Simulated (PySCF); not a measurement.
These are ωB97X-D3(BJ)/def2-TZVP // B3LYP-D3(BJ)/def2-SVP (PySCF 2.14.0) values and carry that method's errors. Gas-phase values, no solvent. One relaxed conformer stands for a flexible species; it need not be the lowest. Excitations are Tamm–Dancoff values on a coarser integration grid. The basis has no diffuse functions, so Rydberg states are missing or too high.

Reference species (SMILES): `C[SiH2][GeH2][SiH2][GeH2][CH3]` (neutral, multiplicity 1).

- S1 excitation (TDA) = 6.64 eV
- T1 excitation (TDA) = 5.73 eV
- brightest of the four lowest singlets (TDA) = 6.64 eV
- HOMO = -9.41 eV

After one change: the S1 excitation (TDA) decreases by 0.89 eV; the T1 excitation (TDA) decreases by 0.68 eV; the brightest of the four lowest singlets (TDA) drops by 0.89 eV; the HOMO increases by 0.48 eV.

**Question.** What was changed between the two runs? The new species is one of these.
A. `C[SiH2][GeH2][SiH2][GeH2][SiH2][GeH2][SiH2][GeH2][CH3]`
B. `C[SiH2][GeH2][CH3]` (C–Si–Ge–C torsion 179°)
C. `C[SiH2][GeH2][SiH2][GeH2][SiH2][GeH2][CH3]`

**Answer.** A, `C[SiH2][GeH2][SiH2][GeH2][SiH2][GeH2][SiH2][GeH2][CH3]`
